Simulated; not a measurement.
The numbers below are computed, except where a source is named.
Eu I, configuration [Xe] 4f5.5 5d1.5 6s2 (fractional occupations, a model configuration).

Level of theory: scalar-relativistic Kohn-Sham, r2SCAN, spin-unpolarised, spherical densities, finite nucleus; meta-GGA in the generalised Kohn-Sham scheme; Fermi nuclear charge, rms radius 5.1115 fm (a radial shooting solver on a logarithmic mesh with Libxc functionals).

Energy parts (hartree):
part                       energy
total                 -10844.1653
kinetic                11617.0614
electron-nucleus      -26408.4509
Hartree                 4189.0996
exchange-correlation    -241.8754

Orbitals (lengths in bohr, moments of r in powers of bohr):
| orbital | occ. | eigenvalue (hartree) | <1/r> |
|---|---|---|---|
| 1s | 2 | -1780.403 | 70.21 |
| 2s | 2 | -293.4897 | 16.29 |
| 2p | 6 | -261.4082 | 15.23 |
| 3s | 2 | -65.23839 | 5.980 |
| 3p | 6 | -55.20165 | 5.622 |
| 3d | 10 | -41.78169 | 5.326 |
| 4s | 2 | -13.42583 | 2.508 |
| 4p | 6 | -10.09725 | 2.310 |
| 4d | 10 | -5.43947 | 2.036 |
| 5s | 2 | -1.89128 | 0.9786 |
| 5p | 6 | -1.06612 | 0.8336 |
| 4f | 5.5 | -0.41866 | 1.505 |
| 6s | 2 | -0.15895 | 0.3125 |
| 5d | 1.5 | -0.11350 | 0.5005 |

The highest occupied level is 5d at -3.089 eV. The electron density at the nucleus is 6.055e+05 e/bohr^3 (large components only). The density falls to 0.001 e/bohr^3 at r = 5.28 bohr.

Time and hardware: the calculation behind this took 0.16 s of wall time on one thread of Arm Neoverse N1. The host was shared with other jobs, which can slow a run.
